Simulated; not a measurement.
Relaxation of CH4Cl2Si (intended: SMILES [SiH3]C(Cl)Cl; H7 moved onto C2). Method: PBE/def2-TZVP, restricted as run.

Input:
```yaml
crystal:
  periodic: [false, false, false]
  atoms:
    - { symbol: Si, position_ang: [-1.1838, -0.1082, -0.2191] }
    - { symbol: C, position_ang: [0.6501, 0.216, -0.3489] }
    - { symbol: Cl, position_ang: [1.5336, -0.9731, 0.6342] }
    - { symbol: Cl, position_ang: [1.0059, 1.8548, 0.2417] }
    - { symbol: H, position_ang: [-1.6054, 0.008, 1.1849] }
    - { symbol: H, position_ang: [-1.477, -1.4632, -0.709] }
    - { symbol: H, position_ang: [0.1104, 0.3377, 0.6249] }
    - { symbol: H, position_ang: [0.9663, 0.128, -1.4086] }
basis:
  gaussian: { orbitals: def2-TZVP }
hamiltonian:
  xc: pbe
magnetization:
  spin_polarized: false
relax:
  f_tol: 0.004
  max_steps: 150
  escape_saddle: false
```

Output:

```
[...]
these checks for a lower state are left out or cut short: starts, cluster_reference, orbital_swaps, neighbouring_geometries, increment
integrals: 0.09 GiB planned
1120 factors; their error is unknown
mean field: 0.58 GiB planned
mean field -34008.16636055 eV, -1249.7770621870 hartree, gradient 2.4e-5 eV, S^2 0.000000; 0 other end points of the search recorded, 0 dependent functions left out
the calculation of the forces begins
reference -34008.16640032 eV, -1249.7770636487 hartree; 29, 29 occupied and 137, 137 virtual orbitals, 1120 factors
relax step   8: F+E_penalty+E_count = -34008.16636055 eV  Δ(F+E_penalty+E_count) = -4.942e-2 eV  max|allowed force component| = 2.265e-1 eV/Å  Δτ_max = 0.2000 Å  (36 SCF iters, accepted)
these checks for a lower state are left out or cut short: starts, cluster_reference, orbital_swaps, neighbouring_geometries, increment
integrals: 0.09 GiB planned
1120 factors; their error is unknown
mean field: 0.58 GiB planned
mean field -34008.17270936 eV, -1249.7772955014 hartree, gradient 8.3e-6 eV, S^2 0.000000; 0 other end points of the search recorded, 0 dependent functions left out
the calculation of the forces begins
reference -34008.17274933 eV, -1249.7772969704 hartree; 29, 29 occupied and 137, 137 virtual orbitals, 1120 factors
relax step   9: F+E_penalty+E_count = -34008.17270936 eV  Δ(F+E_penalty+E_count) = -6.349e-3 eV  max|allowed force component| = 1.323e-1 eV/Å  Δτ_max = 0.0763 Å  (30 SCF iters, accepted)
these checks for a lower state are left out or cut short: starts, cluster_reference, orbital_swaps, neighbouring_geometries, increment
integrals: 0.09 GiB planned
1120 factors; their error is unknown
mean field: 0.58 GiB planned
mean field -34008.17553067 eV, -1249.7773991827 hartree, gradient 2.4e-5 eV, S^2 0.000000; 0 other end points of the search recorded, 0 dependent functions left out
the calculation of the forces begins
reference -34008.17557060 eV, -1249.7774006501 hartree; 29, 29 occupied and 137, 137 virtual orbitals, 1120 factors
relax step  10: F+E_penalty+E_count = -34008.17553067 eV  Δ(F+E_penalty+E_count) = -2.821e-3 eV  max|allowed force component| = 4.914e-2 eV/Å  Δτ_max = 0.0421 Å  (31 SCF iters, accepted)
these checks for a lower state are left out or cut short: starts, cluster_reference, orbital_swaps, neighbouring_geometries, increment
integrals: 0.09 GiB planned
1120 factors; their error is unknown
mean field: 0.58 GiB planned
mean field -34008.17648336 eV, -1249.7774341937 hartree, gradient 2.4e-5 eV, S^2 0.000000; 0 other end points of the search recorded, 0 dependent functions left out
the calculation of the forces begins
reference -34008.17652337 eV, -1249.7774356638 hartree; 29, 29 occupied and 137, 137 virtual orbitals, 1120 factors
relax step  11: F+E_penalty+E_count = -34008.17648336 eV  Δ(F+E_penalty+E_count) = -9.527e-4 eV  max|allowed force component| = 3.996e-2 eV/Å  Δτ_max = 0.0344 Å  (31 SCF iters, accepted)
these checks for a lower state are left out or cut short: starts, cluster_reference, orbital_swaps, neighbouring_geometries, increment
integrals: 0.09 GiB planned
1120 factors; their error is unknown
mean field: 0.58 GiB planned
mean field evaluation 96: about -34008.1955 eV, gradient 1.5e-2 eV
mean field -34008.17706754 eV, -1249.7774556617 hartree, gradient 2.4e-5 eV, S^2 0.000000; 0 other end points of the search recorded, 0 dependent functions left out
the calculation of the forces begins
reference -34008.17710764 eV, -1249.7774571353 hartree; 29, 29 occupied and 137, 137 virtual orbitals, 1120 factors
relax step  12: F+E_penalty+E_count = -34008.17706754 eV  Δ(F+E_penalty+E_count) = -5.842e-4 eV  max|allowed force component| = 4.877e-2 eV/Å  Δτ_max = 0.0453 Å  (30 SCF iters, accepted)
these checks for a lower state are left out or cut short: starts, cluster_reference, orbital_swaps, neighbouring_geometries, increment
integrals: 0.09 GiB planned
1120 factors; their error is unknown
mean field: 0.58 GiB planned
mean field -34008.17741931 eV, -1249.7774685890 hartree, gradient 2.4e-5 eV, S^2 0.000000; 0 other end points of the search recorded, 0 dependent functions left out
the calculation of the forces begins
reference -34008.17745951 eV, -1249.7774700663 hartree; 29, 29 occupied and 137, 137 virtual orbitals, 1120 factors
relax step  13: F+E_penalty+E_count = -34008.17741931 eV  Δ(F+E_penalty+E_count) = -3.518e-4 eV  max|allowed force component| = 2.684e-2 eV/Å  Δτ_max = 0.0207 Å  (31 SCF iters, accepted)
these checks for a lower state are left out or cut short: starts, cluster_reference, orbital_swaps, neighbouring_geometries, increment
integrals: 0.09 GiB planned
1120 factors; their error is unknown
mean field: 0.58 GiB planned
mean field -34008.17763688 eV, -1249.7774765845 hartree, gradient 2.4e-5 eV, S^2 0.000000; 0 other end points of the search recorded, 0 dependent functions left out
the calculation of the forces begins
reference -34008.17767716 eV, -1249.7774780649 hartree; 29, 29 occupied and 137, 137 virtual orbitals, 1120 factors
relax step  14: F+E_penalty+E_count = -34008.17763688 eV  Δ(F+E_penalty+E_count) = -2.176e-4 eV  max|allowed force component| = 1.188e-2 eV/Å  Δτ_max = 0.0157 Å  (30 SCF iters, accepted)
these checks for a lower state are left out or cut short: starts, cluster_reference, orbital_swaps, neighbouring_geometries, increment
integrals: 0.09 GiB planned
1120 factors; their error is unknown
mean field: 0.58 GiB planned
mean field -34008.17771632 eV, -1249.7774795038 hartree, gradient 2.4e-5 eV, S^2 0.000000; 0 other end points of the search recorded, 0 dependent functions left out
the calculation of the forces begins
reference -34008.17775669 eV, -1249.7774809877 hartree; 29, 29 occupied and 137, 137 virtual orbitals, 1120 factors
relax step  15: F+E_penalty+E_count = -34008.17771632 eV  Δ(F+E_penalty+E_count) = -7.944e-5 eV  max|allowed force component| = 1.085e-2 eV/Å  Δτ_max = 0.0184 Å  (31 SCF iters, accepted)
these checks for a lower state are left out or cut short: starts, cluster_reference, orbital_swaps, neighbouring_geometries, increment
integrals: 0.09 GiB planned
1120 factors; their error is unknown
mean field: 0.58 GiB planned
mean field evaluation 128: about -34008.1777 eV, gradient 2.4e-5 eV
mean field -34008.17773456 eV, -1249.7774801744 hartree, gradient 2.4e-5 eV, S^2 0.000000; 0 other end points of the search recorded, 0 dependent functions left out
the calculation of the forces begins
reference -34008.17777499 eV, -1249.7774816599 hartree; 29, 29 occupied and 137, 137 virtual orbitals, 1120 factors
relax step  16: F+E_penalty+E_count = -34008.17773456 eV  Δ(F+E_penalty+E_count) = -1.825e-5 eV  max|allowed force component| = 6.213e-3 eV/Å  Δτ_max = 0.0086 Å  (32 SCF iters, accepted)
these checks for a lower state are left out or cut short: starts, cluster_reference, orbital_swaps, neighbouring_geometries, increment
integrals: 0.09 GiB planned
1120 factors; their error is unknown
mean field: 0.58 GiB planned
mean field -34008.17774123 eV, -1249.7774804195 hartree, gradient 2.4e-5 eV, S^2 0.000000; 0 other end points of the search recorded, 0 dependent functions left out
the calculation of the forces begins
reference -34008.17778166 eV, -1249.7774819053 hartree; 29, 29 occupied and 137, 137 virtual orbitals, 1120 factors
relax step  17: F+E_penalty+E_count = -34008.17774123 eV  Δ(F+E_penalty+E_count) = -6.669e-6 eV  max|allowed force component| = 2.843e-3 eV/Å  Δτ_max = 0.0036 Å  (32 SCF iters, accepted)
integrals: 0.09 GiB planned
1120 factors; their error is unknown
mean field: 0.58 GiB planned
mean field -34008.17774123 eV, -1249.7774804195 hartree, gradient 2.9e-5 eV, S^2 0.000000; 1 other end points of the search recorded, 0 dependent functions left out
the calculation of the forces begins
reference -34008.17778166 eV, -1249.7774819053 hartree; 29, 29 occupied and 137, 137 virtual orbitals, 1120 factors
Total energy: -34008.17778166 eV, -1249.7774819053 hartree
Atom 0 at    -1.933165    -0.025459    -0.485575 Å, force     0.000670     0.000314     0.001010 eV/Å
Atom 1 at     0.980457     0.262795    -0.121799 Å, force     0.002843    -0.001193     0.001916 eV/Å
Atom 2 at     2.155633    -0.933908     0.463121 Å, force    -0.001782     0.002414    -0.000599 eV/Å
Atom 3 at     1.412100     1.936595     0.271291 Å, force    -0.000277    -0.000752     0.000059 eV/Å
Atom 4 at    -1.985254     0.076405     1.051243 Å, force    -0.000317    -0.000725    -0.000438 eV/Å
Atom 5 at    -1.564844    -1.516320    -0.387277 Å, force    -0.000250     0.000511    -0.000319 eV/Å
Atom 6 at     0.031496     0.032837     0.416489 Å, force     0.000556     0.000575    -0.001772 eV/Å
Atom 7 at     0.903677     0.167055    -1.207393 Å, force    -0.001442    -0.001144     0.000144 eV/Å
Dipole moment:    -0.095159    -0.060674    -0.115767 e Å
```

Vibrations at the relaxed geometry, end of the output:

```
Total energy: -34008.17777349 eV, -1249.7774816049 hartree
Atom 0 at    -1.933164    -0.025459    -0.485575 Å, force     0.000647     0.000388     0.001093 eV/Å
Atom 1 at     0.980457     0.262795    -0.121799 Å, force     0.002871    -0.001125     0.001932 eV/Å
Atom 2 at     2.155633    -0.933908     0.463121 Å, force    -0.001957     0.002388    -0.000495 eV/Å
Atom 3 at     1.412100     1.936595     0.271291 Å, force    -0.000339    -0.000809    -0.000145 eV/Å
Atom 4 at    -1.985254     0.076405     1.051243 Å, force    -0.000415    -0.000933    -0.000489 eV/Å
Atom 5 at    -1.564844    -1.516320    -0.387277 Å, force    -0.000401     0.000476    -0.000481 eV/Å
Atom 6 at     0.031496     0.032837     0.416489 Å, force     0.001100     0.000737    -0.001580 eV/Å
Atom 7 at     0.903677     0.167055    -1.207393 Å, force    -0.001505    -0.001121     0.000165 eV/Å
Dipole moment:    -0.095147    -0.060697    -0.115759 e Å
Vibrations: 33.42 49.11 79.52 128.56 275.19 360.62 401.52 696.02 719.14 929.95 966.32 1084.59 1190.30 1384.39 1963.77 1976.57 2784.97 3087.55 cm⁻¹, zero-point energy 1.122771 eV
```

Outcome: it ends as a complex of CH2Cl2 + H2Si (closest contact H5···H7 2.1 Å), SMILES ClCCl.[SiH2]; minimum of the loosely bound pieces. Distances between the pieces and their soft modes are only loosely converged. Another start of this set ends 51.8 kcal/mol lower at this level (the intended structure, SMILES [SiH3]C(Cl)Cl; Cs). Bonds are judged by distance (1.2 times the sum of covalent radii, 1.32 for bridging hydrogen, 1.5 where pieces are held stiffly; atoms across a flat four-ring of two O, N, S or halogen bridges, and doubly bridged s-block atoms, are not joined). Atom labels in these lines count from 1, the log counts from 0.
